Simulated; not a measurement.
Program: an electronic-structure code.

Input:

```yaml
accuracy: low
crystal:
  lattice:
    - [5.048742, 0.0, 0.0]
    - [2.524371, 4.372339, 0.0]
    - [0.0, 0.0, 15.676426]
  atoms:
    - { symbol: H, position: [0.1666667, 0.1666667, 0.0637901] }
    - { symbol: H, position: [0.6666667, 0.1666667, 0.0637901] }
    - { symbol: H, position: [0.1666667, 0.6666667, 0.0637901] }
    - { symbol: H, position: [0.6666667, 0.6666667, 0.0637901] }
    - { symbol: C, position: [0.1666667, 0.1666667, 0.1339591] }
    - { symbol: C, position: [0.6666667, 0.1666667, 0.1339591] }
    - { symbol: C, position: [0.1666667, 0.6666667, 0.1339591] }
    - { symbol: C, position: [0.6666667, 0.6666667, 0.1339591] }
    - { symbol: C, position: [-0.1666667, 0.3333333, 0.1668292] }
    - { symbol: C, position: [0.3333333, 0.3333333, 0.1668292] }
    - { symbol: C, position: [-0.1666667, 0.8333333, 0.1668292] }
    - { symbol: C, position: [0.3333333, 0.8333333, 0.1668292] }
    - { symbol: C, position: [-0.17072666, 0.3291015, 0.26896643] }
    - { symbol: C, position: [0.33776367, 0.32702646, 0.27209941] }
    - { symbol: C, position: [-0.18049275, 0.83202743, 0.26819112] }
    - { symbol: C, position: [0.32276172, 0.83104736, 0.26877797] }
    - { symbol: C, position: [-0.01313913, -0.00031729, 0.3024745] }
    - { symbol: C, position: [0.48788747, 0.00183823, 0.28996425] }
    - { symbol: C, position: [-0.01913532, 0.50773012, 0.3017153] }
    - { symbol: C, position: [0.49606208, 0.50802721, 0.28677657] }
    - { symbol: O, position: [0.98006531, -0.00867335, 0.39365143] }
    - { symbol: H, position: [1.16334773, -0.0095386, 0.41373482] }
    - { symbol: H, position: [0.98462665, 0.47857164, 0.37276796] }
basis:
  ecutwfc: 420.0
kpoints:
  mp_grid: { grid: [3, 3, 1] }
hamiltonian:
  xc: pbesol
  pseudopotentials: { kind: paw, paw: { folder: soft_1 } }
scf:
  occupations: { method: fermi_dirac, width: 0.05 }
  lower_state_search: "off"
  max_iter: 80
md:
  timestep: 0.5
  n_steps: 25
  ensemble: nve
  temperature: 1000.0
  initial_velocities: maxwell_boltzmann
  seed: 502941
  friction: 0.01
  constraints: [{ sites: [0, 1, 2, 3, 4, 5, 6, 7, 8, 9, 10, 11] }]
```

Command:

```bash
$ dft run input.yaml --threads 1 --pin off --max-ram 3072MiB --backend cpu --events-out ev --progress --plain --runs-dir out
```

Does this input run?

The input was rejected before any iteration.

```
Error: invalid value for `md.friction`: only applies to ensemble: nvt_langevin or npt_langevin — drop it or switch ensemble
```

The PBEsol dynamics run behind this (23 atoms in its input) lasted 0.03 s of wall time on one thread of Arm Neoverse V1. The host was shared, so the time is rough. The program was a development build.
